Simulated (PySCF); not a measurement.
One group Y is varied and pulled off as a radical: Y-Sn(OCH3)3. Gas-phase values, no solvent. Each species was relaxed from one start; no search for lower structures was made at this level. In the def2 sets, heavy atoms carry core potentials. Strings in code marks are SMILES.

Method: CAM-B3LYP-D3(BJ)/def2-SVP // PBE0-D3(BJ)/def2-SVP run with PySCF. Excitations are Tamm–Dancoff values on a coarser integration grid. The basis has no diffuse functions, so Rydberg states are missing or too high.

| species | T1 excitation (TDA) (eV) | S1 oscillator strength | S1–T1 gap (TDA) (eV) |
|---|---|---|---|
| Y = methyl (`C[O][Sn]([CH3])([O]C)[O]C`) | 5.28 | (withheld) | 0.55 |
| Y = isopropyl (`[O]([Sn]([O]C)([CH](C)C)[O]C)C`) | 5.06 | 0.021 | 0.72 |
| Y = tert-butyl (`C[O][Sn]([O]C)([O]C)[C](C)(C)C`) | 4.92 | (withheld) | 0.82 |
| Y = vinyl | 4.30 | 0.005 | (withheld) |
| Y = benzyl | 3.93 | 0.005 | 1.43 |
| Y = cyclopentyl (`[CH]1([Sn]([O]C)([O]C)[O]C)CCCC1`) | (withheld) | 0.027 | 0.71 |

Question: Fill in the missing entries.

Answer: 
- Y = methyl (`C[O][Sn]([CH3])([O]C)[O]C`), S1 oscillator strength: 0.007
- Y = tert-butyl (`C[O][Sn]([O]C)([O]C)[C](C)(C)C`), S1 oscillator strength: 0.033
- Y = vinyl, S1–T1 gap (TDA) (eV): 1.45
- Y = cyclopentyl (`[CH]1([Sn]([O]C)([O]C)[O]C)CCCC1`), T1 excitation (TDA) (eV): 5.01
